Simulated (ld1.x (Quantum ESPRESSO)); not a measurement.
## Reading a pseudo-wave (Po)

Columns: radius, all-electron u(r) and pseudo u(r) of the 6s shell (level -13.19 eV) of polonium in the configuration [Xe] 4f14 5d10 6s2 6p4; PBE, non-relativistic, TM scheme, ld1.x (Quantum ESPRESSO) 7.5.

```tsv
r (bohr)	all-electron	pseudo
0.100	0.0767	-0.0151
0.200	0.0438	-0.0309
0.300	-0.2429	-0.0479
0.400	-0.1679	-0.0668
0.500	0.0828	-0.0884
0.600	0.2937	-0.1134
0.700	0.3856	-0.1429
0.800	0.3627	-0.1778
0.900	0.2589	-0.2189
1.000	0.1109	-0.2670
1.100	-0.0522	-0.3226
1.200	-0.2108	-0.3850
1.300	-0.3534	-0.4529
1.400	-0.4745	-0.5231
1.500	-0.5724	-0.5916
1.600	-0.6477	-0.6531
1.700	-0.7023	-0.7031
1.800	-0.7386	-0.7387
1.900	-0.7595	-0.7595
2.000	-0.7674	-0.7674
2.100	-0.7645	-0.7645
2.200	-0.7529	-0.7529
2.300	-0.7346	-0.7346
2.400	-0.7110	-0.7110
2.500	-0.6835	-0.6835
2.600	-0.6533	-0.6533
```

(1) How many radial nodes do the two functions have?

(2) At about which radius was the pseudo-wave matched?

(3) Is the pseudo-wave norm-conserving?

## Answers

(1) The all-electron 6s function has n − l − 1 = 5 (the table is too coarse to show those close to the nucleus); the pseudo-wave has 0, since the states of the same l below it are removed with the core.

(2) 1.90 bohr, where the columns begin to agree (steps of 0.10 bohr).

(3) Yes: the TM scheme keeps the norm inside the radius equal to the all-electron one, which fixes the energy derivative of the logarithmic derivative at the level.

Cost: the run behind this took 0.95 s (wall time) on one thread (processor not recorded).
